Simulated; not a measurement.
Consider the formal exchange of groups at a Ga–C bond: `CS[CH2][GaH2]` + `C=CCCC` → `C=[CH][GaH2]` + `CCCCSC`.

Computed with an electronic-structure code on PBE0-D4/def2-TZVP structures; ΔE is electronic, products minus reactants. CBS: MP2 limit from def2 TZ/QZ plus the TZ coupled-cluster correction, frozen cores. DFT in def2-TZVPP. For Ga outer-core shells are correlated without core-valence functions, which leaves a few kJ/mol of doubt a bond. Scalar relativity is left out up to krypton. Each species was taken in one conformer, which may not be the lowest. Close contacts that the SMILES don't draw, and that count in the energies: Ga···S 2.54 Å in `CS[CH2][GaH2]`.

CCSD(T)/CBS gives +17.9 kJ/mol.

Problem. Another level gave +20.7 kJ/mol. Which?
A. r2SCAN/def2-TZVPP
B. HF/def2-TZVPP
C. CCSD/def2-TZVPP
D. r2SCAN0-D4/def2-TZVPP

Solution. D. r2SCAN0-D4 20.7, CCSD/def2-TZVPP 11.7, HF/def2-TZVPP -3.0, r2SCAN 24.9 kJ/mol.

Largest T1 diagnostic among the species: 0.013.

At CCSD(T), def2-SVP lies −10.5 kJ/mol from the extrapolated value and def2-TZVPP −2.9 kJ/mol. Leaving LDA and LC-ωPBE aside and taking each functional with its dispersion term where it has one, the values, not all of them listed here, spread over 14.4 kJ/mol, from BHLYP-D4 to r2SCAN-D4. LDA lies +9.7 kJ/mol from PBE without D4.

CCSD(T)/CBS has its own doubt, a few kJ/mol and more with outer-core shells, so smaller differences from it don't rank the levels.

Wall-clock times of runs on species here (8 to 18 atoms): LC-wPBE/def2-TZVPP single point (4 runs), 1.4 to 12 s each on 2 to 4 threads, plus one NVIDIA H100 GPU for one of the runs; PBE0-D4/def2-TZVP vibrational analysis (2 runs), 51 s to 2.1 min each on 4 threads. They ran on various AMD EPYC, Arm Neoverse and Intel Xeon processors (where recorded). Some hosts and some GPUs were shared with other jobs. The program was a development build.
